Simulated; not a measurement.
A set of 12 reactions (ligand exchange), with CCSD(T)/CBS values in kJ/mol:

| reaction | ΔE |
| --- | --- |
| `O[Si](F)([SiH3])S` + `NN` → `NN[SiH3]` + `O[SiH](F)S` | -44.8 |
| `C#CO[SiH3]` + `[OH][SnH3]` → `[SiH3][O][SnH3]` + `C#CO` | -16.2 |
| `[SiH3]C[SiH2][TeH]` + `CO[SiH](O)O` → `CO[SiH](O)O[SiH3]` + `C[SiH2][TeH]` | -99.1 |
| `COB(S)O[SiH3]` + `[OH][Al]([OH])[Br]` → `[OH][Al]([Br])[O][SiH3]` + `COB(O)S` | -20.9 |
| `[SnH3][c]1ccccc1` + `OCF` → `FC[O][SnH3]` + `c1ccccc1` | -43.6 |
| `O[Si](F)([SiH3])S` + `[OH][Ga]([F])[F]` → `[F][Ga]([F])[O][SiH3]` + `O[SiH](F)S` | -102.0 |
| `[AlH2][BH]O[SiH3]` + `O[SiH](O)O` → `O[SiH](O)[O][AlH2]` + `BO[SiH3]` | -205.4 |
| `CB(C)CCl` + CH₃NH₂ → `CNB(C)C` + `CCl` | -131.0 |
| `BSBS` + `N=CO` → `BOC=N` + `SBS` | -33.0 |
| `C[N](C)[In]([Cl])[Cl]` + `O[SiH3]` → `[SiH3][O][In]([Cl])[Cl]` + `CNC` | -22.0 |
| `C#[C][AlH2]` + `N[SiH2][SiH3]` → `[AlH2][NH][SiH2][SiH3]` + `C#C` | -46.7 |
| `[NH2][Hf]([NH2])([OH])[F]` + HCl → `[NH2][Hf]([OH])([F])[Cl]` + NH₃ | -108.9 |

Gas-phase electronic energies from the program, PBE0-D4/def2-TZVP geometries. CCSD(T)/CBS adds triple-zeta CCSD(T) − MP2 to the extrapolated MP2 energy (def2 sets, frozen cores). This one scheme is used for every species. DFT in def2-TZVPP. B3LYP here is the variant with VWN-RPA as its local correlation; programs differ in this. def2 core potentials past Kr. For Br, Ga, Hf, In, Sn, Te outer-core shells are correlated without core-valence functions, which leaves a few kJ/mol of doubt a bond. Scalar relativity is left out up to krypton. One conformer a species, not always the lowest.

Problem. Give the mean, mean absolute and largest difference (level minus CCSD(T)/CBS, kJ/mol) for: PBE-D4, PBE0-D4, B3LYP-D4, ωB97X-V, B2PLYP, PBE, r2SCAN, PBE0, B3LYP, SCS-MP2/def2-TZVPP, CCSD/def2-TZVPP, CCSD(T)/def2-TZVPP, MP2/def2-QZVPP, CCSD/CBS(def2). (Estimate.)

Solution. The program gave:
| level | mean | mean absolute | largest |
| --- | --- | --- | --- |
| PBE-D4 | 9.1 | 9.1 | 31.7 |
| PBE0-D4 | 5.5 | 6.2 | 19.7 |
| B3LYP-D4 | -0.8 | 2.7 | -5.2 |
| ωB97X-V | -0.4 | 2.3 | -6.4 |
| B2PLYP | -3.1 | 3.9 | -8.3 |
| PBE | 7.9 | 8.6 | 29.1 |
| r2SCAN | 0.2 | 3.4 | -8.3 |
| PBE0 | 4.4 | 5.9 | 17.3 |
| B3LYP | -2.8 | 4.3 | -11.0 |
| SCS-MP2/def2-TZVPP | -3.5 | 4.6 | -14.2 |
| CCSD/def2-TZVPP | -1.9 | 2.8 | -6.7 |
| CCSD(T)/def2-TZVPP | 0.0 | 1.3 | 5.8 |
| MP2/def2-QZVPP | -1.3 | 4.2 | -11.2 |
| CCSD/CBS(def2) | -1.9 | 2.0 | -4.6 |

The largest T1 diagnostic in the set is 0.015, for `BSBS` (customary mark 0.02).

CCSD(T)/CBS is a level of theory with its own doubt, and the functionals carry their triple-zeta basis error, so these figures describe this set and don't rank the functionals.

Wall-clock times of runs on species here (2 to 15 atoms): PBE-D4/def2-TZVPP single point (46 runs), 0.25 to 17 s each on 2 to 4 threads, plus one NVIDIA H100 GPU for 4 of the runs; wB97X-V/def2-TZVPP single point (46 runs), 0.6 to 15 s each on 2 to 4 threads, plus one NVIDIA H100 GPU for 4 of the runs; PBE0-D4/def2-TZVP relaxation (46 runs), 0.65 s to 2.2 min each on 2 to 4 threads, plus one NVIDIA H100 GPU for 5 of the runs; PBE0-D4/def2-TZVP vibrational analysis (36 runs), 1.5 s to 3.6 min each on 2 to 4 threads, plus one NVIDIA H100 GPU for 2 of the runs. They ran on various AMD EPYC, Arm Neoverse and Intel Xeon processors (where recorded). Some hosts and some GPUs were shared with other jobs. The program was a development build.
